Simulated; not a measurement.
All-electron atom: H I in 1s1 (the NIST ground configuration).

Calculated with a radial shooting solver on a logarithmic mesh with Libxc functionals: non-relativistic Kohn-Sham, r2SCAN, spin-unpolarised, spherical densities, point nucleus; meta-GGA in the generalised Kohn-Sham scheme; without spin polarisation the odd electron is poorly described.

Energy parts (hartree):
part                    energy
total                 -0.45286
kinetic                0.44108
electron-nucleus      -0.93854
Hartree                0.28910
exchange-correlation  -0.24450

Orbitals (lengths in bohr, moments of r in powers of bohr; <r^-3> diverges for s and p1/2):
| orbital | occ. | eigenvalue (hartree) | <1/r> | <r^-3> |
|---|---|---|---|---|
| 1s | 1 | -0.24440 | 0.9385 | - |

The highest occupied level is 1s at -6.650 eV. The electron density at the nucleus is 0.2835 e/bohr^3. For comparison, the ionisation energy in NIST's Atomic Spectra Database is 13.598 eV (theoretical). In exact Kohn-Sham theory the highest level is minus the ionisation energy, but local and semilocal functionals leave it too shallow, through self-interaction and a potential that decays too fast; potentials with the right tail come closer.

Time and hardware: the run behind this took 0.04 s (wall time) on one thread (processor not recorded).
